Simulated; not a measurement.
Task: Calculated with a radial shooting solver on a logarithmic mesh with Libxc functionals: scalar-relativistic Kohn-Sham, LDA (Slater exchange, VWN5 correlation), spin-unpolarised, spherical densities, finite nucleus; Fermi nuclear charge, rms radius of each element as measured or else 0.836 A^(1/3) + 0.57 fm. Response by self-consistent Sternheimer equations with the Hartree and adiabatic LDA kernel, the relativistic mass of each level held fixed and spin-orbit coupling left out. Estimate the static dipole polarisabilities of O ([He] 2s2 2p4) and O6+ ([He]) and the C6 coefficients of the three pairs.

Result: alpha = 6.013 and 0.002751 bohr^3; C6 = 18.40 (O-O), 0.01899 (O-O6+), 0.0001350 (O6+-O6+) hartree bohr^6.

Of two timed runs behind this, the shorter needed 0.11 s of wall time and the longer 0.31 s, on one thread (processor not recorded).
